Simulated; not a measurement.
Reactions of CH8O2Si2 (`O[SiH2]OC[SiH3]`).

Gas-phase electronic energies from the program, PBE0-D4/def2-TZVP geometries. CCSD(T)/CBS adds triple-zeta CCSD(T) − MP2 to the extrapolated MP2 energy (def2 sets, frozen cores). Each species was taken in one conformer, which may not be the lowest.

```
                                                     reaction  CCSD/CBS(def2) (kcal/mol)
        `O[SiH2]OC[SiH3]` + `CCF` → `FCCC[SiH3]` + `O[SiH2]O`                      -17.4
                      `O[SiH2]OC[SiH3]` → `C[Si](O)(O)[SiH3]`                      -27.6
`O[SiH2]OC[SiH3]` + `NCC(F)F` → `O[SiH2]C(F)F` + `NCOC[SiH3]`                       42.5
                      `O[SiH2]OC[SiH3]` → `OC([SiH3])O[SiH3]`                       40.0
                      `O[SiH2]OC[SiH3]` → `O[SiH2]C(O)[SiH3]`                       26.4
```

Q: Give the CCSD(T)/CBS values in the same order. (Best estimate.)

A: The calculation gave: -17.5, -28.0, 41.9, 39.4, 25.7 kcal/mol.

Largest T1 diagnostic: 0.013, for `OC([SiH3])O[SiH3]`.

Wall-clock times of runs on species here: PBE0-D4/def2-TZVP relaxation (10 runs), 6 to 75 s each. They ran on 2 to 4 threads of various AMD EPYC and Arm Neoverse processors (where recorded), plus one NVIDIA H100 GPU for one of the runs. Some shared hosts and GPUs; development build.
